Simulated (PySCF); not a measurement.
[V(CN)6]3- holds V(III), d2, at total charge -3. The structure is a model geometry with rigid ligands and bond lengths from ionic radii, not a minimum; coordination octahedral, point group Oh, metal–donor distances 2.04 Å.

The d shell alone is too small an active space for [V(CN)6]3- (an active orbital has only 0.69 squared overlap with the free ion's shell): its levels, fitted parameters, g values and moments show what this model gives and aren't sound predictions.

```
13

V     0.0000    0.0000    0.0000
C     1.4425   -0.8328    1.1778
N     2.2663   -1.3084    1.8504
C     0.0000    1.6657    1.1778
N     0.0000    2.6169    1.8504
C    -1.4425   -0.8328    1.1778
N    -2.2663   -1.3084    1.8504
C     1.4425    0.8328   -1.1778
N     2.2663    1.3084   -1.8504
C    -1.4425    0.8328   -1.1778
N    -2.2663    1.3084   -1.8504
C     0.0000   -1.6657   -1.1778
N     0.0000   -2.6169   -1.8504
```

Method (PySCF 2.14, density fitting): CASSCF(2,5) with orbitals averaged over all microstates of the shell, strongly contracted NEVPT2 on the averaged canonical orbitals; basis x2c-TZVPall on the metal, x2c-SVPall elsewhere; spin-free X2C; IEF-PCM water; spin-orbit coupling by state interaction with the mean-field operator over all roots.

Q: Which term lies lowest, and with what spin?

A: 3T1g (S = 1, orbital degeneracy 3), orbital occupations from the lowest 0.7 0.7 0.7 0.0 0.0, by NEVPT2.

Q: Where do the spin-allowed transitions within the shell lie?

A: By NEVPT2: 3T2g at 32214 cm⁻¹ (310 nm); 3T1g at 39910 cm⁻¹ (251 nm); 3A2g at 65408 cm⁻¹. All are electric-dipole forbidden at this geometry.

Q: Which is the lowest state of another spin?

A: 1T2g at 9630 cm⁻¹ by NEVPT2; CASSCF alone puts it at 11745 cm⁻¹ above the same ground state.

Q: Give the fitted ligand-field and repulsion parameters.

A: At CASSCF level (the NEVPT2 levels don't fit a ligand-field model well): orbital energies 0, 0, 0, 28847, 28847 cm⁻¹; B = 825 cm⁻¹; C = 3151 cm⁻¹; B over its free-ion value at the same level 0.759; rms of the fit 298 cm⁻¹; ζ = 175 cm⁻¹ (free ion 209).

Q: What magnetic behaviour follows?

A: Degenerate or low-lying orbital states mix with the ground state, so no spin-only Hamiltonian applies. The lowest spin-orbit level is 2-fold; the next lies at 1.6 cm⁻¹. μeff is 2.77 μB at 300 K and 1.19 μB at 10 K; the spin-only value is 2.83 μB.

The ground state is orbitally degenerate in this regular structure, which would distort (Jahn–Teller), so its moment is that of the undistorted model. NEVPT2 lifts 3T2g from 26992 to 32214 cm⁻¹; on the d shell alone such lifts tend to overshoot. NEVPT2 on the d shell alone tends to put d–d bands too high for such charged or covalently bound ions.

The job took 28 s on one thread of AMD EPYC 9R14 (shared host), with 216 basis functions and a peak of 0.61 GiB, launched as `OMP_NUM_THREADS=1 python lf_run.py task.json out`.
